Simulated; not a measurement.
Reaction (redistribution): `BN[SiH](C)Cl` + `FBBr` → `BN[SiH2]C` + `FB(Cl)Br`

Isolated molecules relaxed with PBE0-D4/def2-TZVP; ΔE leaves out vibrations. CCSD(T)/CBS is the MP2 limit (def2-TZVPP, def2-QZVPP) plus CCSD(T) − MP2 in def2-TZVPP, frozen cores. This one scheme is used for every species. Functionals use def2-TZVPP. B3LYP here is the variant with VWN-RPA as its local correlation; programs differ in this. For Br outer-core shells are correlated without core-valence functions, which leaves a few kJ/mol of doubt a bond. Scalar relativity is left out up to krypton. Each species was taken in one conformer, which may not be the lowest.

```csv
level,ΔE (kJ/mol),difference from CCSD(T)/CBS
PBE-D4,30.0,-9.0
r2SCAN-D4,34.1,-4.9
PBE0-D4,34.0,-5.0
B3LYP-D4,36.3,-2.7
ωB97X-V,36.6,-2.4
ωB97M-V,37.2,-1.8
B2PLYP,35.1,-3.9
PBE,28.0,-11.0
r2SCAN,33.5,-5.5
PBE0,32.1,-6.9
B3LYP,33.2,-5.8
HF/def2-TZVPP,43.5,4.5
MP2/def2-TZVPP,36.2,-2.8
SCS-MP2/def2-TZVPP,36.0,-3.0
CCSD/def2-TZVPP,36.1,-2.9
CCSD(T)/def2-TZVPP,34.7,-4.3
HF/def2-QZVPP,44.0,5.0
MP2/def2-QZVPP,38.9,-0.1
SCS-MP2/def2-QZVPP,38.7,-0.3
HF/CBS(def2),44.1,5.1
MP2/CBS(def2),40.6,1.6
CCSD/CBS(def2),40.5,1.5
CCSD(T)/CBS,39.0,0
```

Largest T1 diagnostic among the species: 0.012.

From PBE to PBE0 (25 % exact exchange), in def2-TZVPP and without D4, ΔE moves by +4.1 kJ/mol. The D4 term adds +3.1 kJ/mol with B3LYP and +1.9 kJ/mol with PBE0; it sums over pairs of atoms, weighted by their polarisabilities, and B3LYP, whose exchange is more repulsive, gets the larger term. In def2-TZVPP, CCSD(T) changes the Hartree–Fock value by −8.8 kJ/mol (the triples alone add −1.5 kJ/mol) and MP2 changes it by −7.2 kJ/mol.

CCSD(T)/CBS has its own doubt, a few kJ/mol and more with outer-core shells, so smaller differences from it don't rank the levels.

Wall times of runs on species here (4 to 12 atoms): PBE-D4/def2-TZVPP single point (4 runs), 2.1 to 4.6 s each on 2 to 4 threads; B97M-V/def2-TZVPP single point (3 runs), 8.5 to 14 s each on 2 threads; CCSD(T)/def2-QZVPP single point (2 runs), 12 to 17 s each on one NVIDIA H100 GPU, with 2 threads; PBE0-D4/def2-TZVP vibrational analysis (3 runs), 65 s to 3.8 min each on 2 threads. The processor was Arm Neoverse V1 (where recorded). Some hosts and some GPUs were shared, so the times are rough. The program was a development build.
